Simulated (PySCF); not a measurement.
W(NH)(S)(F)(OMe) (CH4FNOSW), SMILES C[O][W](=[NH])([F])=[S], multiplicity 1.

Geometry optimised at PBE0-D3(BJ)/def2-SVP. The spin state was assumed, not searched. The def2 effective core potentials stand for the cores of W; spin–orbit coupling is left out. The values are those of a single conformer.

Vertical ionisation energy (IE) and electron affinity (EA) in eV. Rows of orbital energies are one-electron estimates. Where ΔSCF, EOM or ADC give a negative EA the extra electron is unbound and the value depends on the basis.

```
level                                        IE     EA
-----------------------------------------  ----  -----
−ε(HOMO), −ε(LUMO), HF/def2-TZVP (PySCF)   9.93  -1.51
−ε(HOMO), −ε(LUMO), PBE/def2-TZVP (PySCF)   [?]    [?]
```

### Question
Fill in the missing entries. (Estimate from the structure and the level; the computed values follow.)

### Answer

- −ε(HOMO), −ε(LUMO), PBE/def2-TZVP (PySCF), IE: 6.13
- −ε(HOMO), −ε(LUMO), PBE/def2-TZVP (PySCF), EA: 2.61
